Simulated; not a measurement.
Reaction (formal exchange of groups at the Si–C bond): `S[SiH2][SiH2]CCl` + `CCCCSC` → `CS[SiH2][SiH2]S` + `CCCCCCl`

Program: an electronic-structure code. Geometries: PBE0-D4/def2-TZVP. ΔE: electronic, gas phase. CCSD(T)/CBS is the MP2 limit (def2-TZVPP, def2-QZVPP) plus CCSD(T) − MP2 in def2-TZVPP, frozen cores. Functionals use def2-TZVPP. One conformer a species, not always the lowest.

`S[SiH2][SiH2]CCl`:

Z-matrix (Å, degrees):
```
Si
Si 1 2.344
S 1 2.144 2 109.7
H 1 1.486 2 111.7 3 115.4
H 1 1.490 2 111.0 3 -123.9
C 2 1.889 1 111.3 3 175.7
H 2 1.485 1 109.6 3 -63.2
H 2 1.488 1 108.5 3 56.0
H 3 1.344 1 94.8 2 -53.2
Cl 6 1.786 2 110.2 1 -179.0
H 6 1.090 2 111.7 1 -59.7
H 6 1.091 2 111.6 1 61.7
```

`CCCCSC`:

Z-matrix (Å, degrees):
```
C
C 1 1.518
H 1 1.094 2 111.4
H 1 1.092 2 111.5 3 120.3
H 1 1.094 2 111.1 3 -119.7
C 2 1.519 1 112.7 3 59.4
H 2 1.097 1 109.7 3 -62.3
H 2 1.094 1 110.1 3 -178.7
C 6 1.520 2 114.1 1 178.9
H 6 1.097 2 109.4 1 -60.0
H 6 1.096 2 109.6 1 55.5
S 9 1.807 6 115.7 2 -64.3
H 9 1.094 6 110.2 2 54.0
H 9 1.094 6 110.9 2 172.2
C 12 1.796 9 100.4 6 -70.0
H 15 1.090 12 106.8 9 -175.5
H 15 1.092 12 111.0 9 -57.3
H 15 1.091 12 112.1 9 65.9
```

`CS[SiH2][SiH2]S`:

Cartesian coordinates in Å:
```
C -1.743 0.080 -1.069
S -1.114 1.510 -0.143
Si -0.046 0.493 1.403
Si 1.604 -0.840 0.400
S 2.331 0.275 -1.275
H -0.926 -0.503 -1.497
H -2.363 -0.554 -0.435
H -2.354 0.475 -1.879
H -0.973 -0.324 2.236
H 0.557 1.568 2.232
H 1.037 -2.152 -0.021
H 2.735 -1.123 1.322
H 1.256 1.096 -1.274
```

`CCCCCCl`:

Z-matrix (Å, degrees):
```
C
C 1 1.519
H 1 1.092 2 111.6
H 1 1.094 2 111.1 3 -120.2
H 1 1.093 2 111.0 3 120.2
C 2 1.520 1 112.9 3 -179.8
H 2 1.096 1 109.6 3 -58.0
H 2 1.096 1 109.6 3 58.0
C 6 1.518 2 112.9 1 180.0
H 6 1.095 2 109.5 1 58.0
H 6 1.097 2 109.4 1 -58.0
C 9 1.511 6 114.3 2 179.7
H 9 1.098 6 109.5 2 59.7
H 9 1.095 6 110.1 2 -57.1
Cl 12 1.790 9 112.2 6 65.6
H 12 1.089 9 111.6 6 -175.6
H 12 1.091 9 111.6 6 -53.6
```

| species | ωB97M-V energy (Eh) |
| --- | --- |
| `S[SiH2][SiH2]CCl` | -1479.65929 |
| `CCCCSC` | -595.89430 |
| `CS[SiH2][SiH2]S` | -1418.27497 |
| `CCCCCCl` | -657.31022 |

Work out ΔE.

ΔE = (-1418.27497) + (-657.31022) − (-1479.65929) − (-595.89430) = -0.03160 Eh = -83.0 kJ/mol. CCSD(T)/CBS gives -84.6 kJ/mol.

Largest T1 diagnostic among the species: 0.012.

In def2-TZVPP, CCSD(T) changes the Hartree–Fock value by −5.0 kJ/mol (the triples alone add −1.4 kJ/mol) and MP2 changes it by −8.8 kJ/mol. The D4 term adds −6.6 kJ/mol with B3LYP and −3.6 kJ/mol with PBE0; it sums over pairs of atoms, weighted by their polarisabilities, and B3LYP, whose exchange is more repulsive, gets the larger term.

B3LYP here is the variant with VWN-RPA as its local correlation; programs differ in this.

Wall times of runs on species here (12 to 18 atoms): B97M-V/def2-TZVPP single point (2 runs), 3.1 to 4.7 s each on one NVIDIA H100 GPU, with 2 threads; wB97M-V/def2-TZVPP single point (4 runs), 5.5 to 33 s each on 2 to 4 threads, plus one NVIDIA H100 GPU for 2 of the runs; MP2/def2-QZVPP single point (4 runs), 4.8 to 88 s each on 2 to 4 threads, plus one NVIDIA H100 GPU for 2 of the runs; CCSD(T)/def2-TZVPP single point (4 runs), 10 s to 15 min each on 2 to 4 threads, plus one NVIDIA H100 GPU for 2 of the runs. They ran on various AMD EPYC, Arm Neoverse and Intel Xeon processors. The hosts and some GPUs were shared, so the times are rough. The program was a development build.
